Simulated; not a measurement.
The program was given this input:
Input:
```yaml
crystal:
  periodic: [false, false, false]
  atoms:
    - {symbol: O, position_ang: [0.00000000, 0.00000000, 0.00000000]}
basis:
  gaussian:
    orbitals: pc-2.json
magnetization: {spin_polarized: true, initial_magnetization: 2}
correlation: {method: mp2}
```
The basis file holds pc-2 in the JSON format of the Basis Set Exchange.

Q: What does this run give for the total energy, MP2 correlation energy, number of basis functions, SCF-reference <S^2>?

A: 
```
Item                            Result
-------------------------  -----------
total energy               -74.9493 Eh
MP2 correlation energy      -0.1363 Eh
number of basis functions           30
SCF-reference <S^2>              2.008
```
